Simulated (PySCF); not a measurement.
Run record: geometry optimisation, [RuCp(CO)2(CNH)]+ (`[NH+]#[C-]->[Ru+2]1234(<-[C-]#[O+])(<-[C-]#[O+])<-[cH]5[cH]->1[cH]->2[cH-]->3[cH]->45`).

Method: PBE0-D3(BJ)/def2-SVP geometry optimisation, gas phase, def2 core potentials past Kr (PySCF 2.14.0). Start geometry: GFN2-xTB. The input is one job of a driver script: a line of settings, then coordinates in Å.

Input:
```
{"job": {"xc": "PBE0", "basis": "def2-SVP", "d3": "d3bj", "grid": 1, "maxiter": 30, "shake": 0.03, "kind": "geom"}, "charge": 1, "multiplicity": 1}
Ru     0.154900     0.094120    -0.504870
C      0.759450    -0.865380     1.332030
C     -0.707730    -0.815890     1.349170
C     -0.955020     0.555140     1.351910
C      0.118550     1.338960     1.338470
C      1.237130     0.510650     1.366420
H      1.409260    -1.736470     1.526780
H     -1.252760    -1.644820     1.508210
H     -2.064610     0.920540     1.611170
H      0.145160     2.419740     1.574990
H      2.250760     0.789390     1.554110
C      1.684380     0.209450    -1.535350
O      2.568590     0.303080    -2.132180
C     -0.727900     1.540850    -1.549300
O     -1.139340     2.359270    -2.151420
C     -0.697620    -1.165250    -1.596270
N     -1.194340    -2.030450    -2.218330
H     -1.645180    -2.765990    -2.747810
```

Output:
```
step   0  E = -607.39129997  max force = 0.178652
step   1  E = -607.44704609  max force = 0.033362
step   2  E = -607.45312394  max force = 0.010607
step   3  E = -607.45514668  max force = 0.010427
step   4  E = -607.45557044  max force = 0.006300
step   5  E = -607.45570559  max force = 0.001349
step   6  E = -607.45575490  max force = 0.001680
step   7  E = -607.45579600  max force = 0.001978
step   8  E = -607.45582630  max force = 0.000941
step   9  E = -607.45585546  max force = 0.000950
step  10  E = -607.45588007  max force = 0.002628
step  11  E = -607.45580900  max force = 0.004713
step  12  E = -607.45588427  max force = 0.003513
step  13  E = -607.45591058  max force = 0.002310
step  14  E = -607.45593157  max force = 0.001936
step  15  E = -607.45594197  max force = 0.001389
step  16  E = -607.45594460  max force = 0.000681
step  17  E = -607.45594326  max force = 0.000232
optimisation converged
```

Energies in Eh; «max force» is the largest Cartesian gradient component in Eh/bohr.

Question: How much energy does the optimisation release, in kcal/mol?

Answer: E(step 0) − E(last step) = 0.064643 Eh, which is 40.6 kcal/mol.

In short: final energy -607.45594 Eh after 17 steps.

Hardware: an Arm Neoverse V2 with one thread, on a shared host. Cost: 9.5 min wall, 1.1 GiB resident at most.
Labels such as C1 count atoms from 1, the log's own numbers from 0.
